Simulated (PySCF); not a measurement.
## Ionisation energy of Ds¹⁰⁴⁺ by level of theory

Ds¹⁰⁴⁺ [He] 2s2 2p2 [2p1/2^2, M_J = 0] → Ds¹⁰⁵⁺ [He] 2s2 2p1 [2p1/2^1, M_J = 1/2], as a difference of total energies. Calculation: PySCF 2.14, in an uncontracted even-tempered set (15 s from 120 bohr⁻², ratio 2.4; 14 p from 160 bohr⁻², ratio 2.4; 5 d from 520 bohr⁻², ratio 2.6; 4 f from 780 bohr⁻², ratio 2.6); the two-component X2C-1e Hamiltonian. Correlated levels: nothing frozen; the 18 highest virtual spinors dropped. "Screened" scales the spin-orbit matrix elements by Boettger's factors to mimic the two-electron term; Breit and QED terms are absent.

```tsv
method	ionisation energy (eV)
GHF (spin-free)	42099.3
GMP2 (spin-free)	42100.2
GHF (screened spin-orbit)	49933.5
GMP2 (screened spin-orbit)	49936.0
```

Question: How much does correlation contribute at GMP2 (screened spin-orbit)?

Answer: 49936.0 − (49933.5) = 2.5 eV, measured against GHF (screened spin-orbit).

For this ion Breit and QED terms and the two-electron picture change, all absent here, outweigh the correlation shift from GHF to GMP2.

The spin-free rows relax to the high-spin LS determinant and lack the spin-orbit shift.

The labels give the starting determinants; with spin-orbit coupling the two ends relaxed to ⟨J²⟩ = 0.00, ⟨L²⟩ = 1.33, ⟨S²⟩ = 1.33 and ⟨J²⟩ = 0.75, ⟨L²⟩ = 2.00, ⟨S²⟩ = 0.75.

For comparison: 49800 ± 600 eV (theoretical estimate listed by NIST; NIST Atomic Spectra Database, ionization energies).
